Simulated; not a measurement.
Results of a calculation; reference values are marked as such.
Removal energies from the curium ion Cm8+, [Rn] 5f2, by Delta-SCF beside the eigenvalue of the level emptied. Code: a radial shooting solver on a logarithmic mesh with Libxc functionals. Model: scalar-relativistic Kohn-Sham, r2SCAN, spin-polarised, spherical densities, finite nucleus; meta-GGA in the generalised Kohn-Sham scheme; Fermi nuclear charge, rms radius of each element as measured or else 0.836 A^(1/3) + 0.57 fm. Open shells are filled with parallel spins first.

| removed from | final configuration | Delta-SCF (eV) | -eigenvalue (eV) |
|---|---|---|---|
| 5f | [Rn] 5f1 | 129.88 | 119.89 |
| 6p | [Hg] 5f2 6p5 | 132.72 | 125.62 |
| 6s | [Xe] 4f14 5d10 5f2 6s1 6p6 | 170.86 | 162.93 |
| 5d | [Xe] 4f14 5d9 5f2 6s2 6p6 | 253.45 | 242.04 |

Time and hardware: 5 timed runs behind this needed 0.21 to 0.22 s of wall time each (median 0.21 s), on one thread (processor not recorded).
